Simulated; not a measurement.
`BOCCC` + `CCO` → `BCCO` + `CCCO`  (formal exchange of groups at a B–O bond)

Isolated molecules relaxed with PBE0-D4/def2-TZVP; ΔE leaves out vibrations. CBS: MP2 limit from def2 TZ/QZ plus the TZ coupled-cluster correction, frozen cores. Functionals use def2-TZVPP. B3LYP here is the variant with VWN-RPA as its local correlation; programs differ in this. One conformer a species, not always the lowest.

```tsv
level	ΔE (kJ/mol)	difference from CCSD(T)/CBS
PBE-D4	150.8	-1.7
r2SCAN-D4	153.3	0.8
PBE0-D4	148.7	-3.8
ωB97M-V	151.9	-0.6
B2PLYP	157.8	5.3
r2SCAN	153.1	0.6
PBE0	148.5	-4.0
B3LYP	157.2	4.7
HF/def2-TZVPP	155.0	2.5
MP2/def2-TZVPP	155.2	2.7
SCS-MP2/def2-TZVPP	156.2	3.7
CCSD(T)/def2-TZVPP	154.5	2.0
HF/def2-QZVPP	155.6	3.1
MP2/def2-QZVPP	154.2	1.7
SCS-MP2/def2-QZVPP	155.2	2.7
HF/CBS(def2)	155.6	3.1
CCSD(T)/CBS	152.5	0
```

Largest T1 diagnostic among the species: 0.012.

CCSD(T)/CBS has its own doubt, a few kJ/mol and more with outer-core shells, so smaller differences from it don't rank the levels.

Wall times of runs on species here (9 to 14 atoms): PBE-D4/def2-TZVPP single point (4 runs), 1.6 to 2.8 s each; CCSD(T)/def2-TZVPP single point (4 runs), 30 s to 3.1 min each. They ran on 2 to 4 threads of Arm Neoverse V2 or Intel Xeon 6975P-C (where recorded). Some hosts were shared with other jobs. The program was a development build.
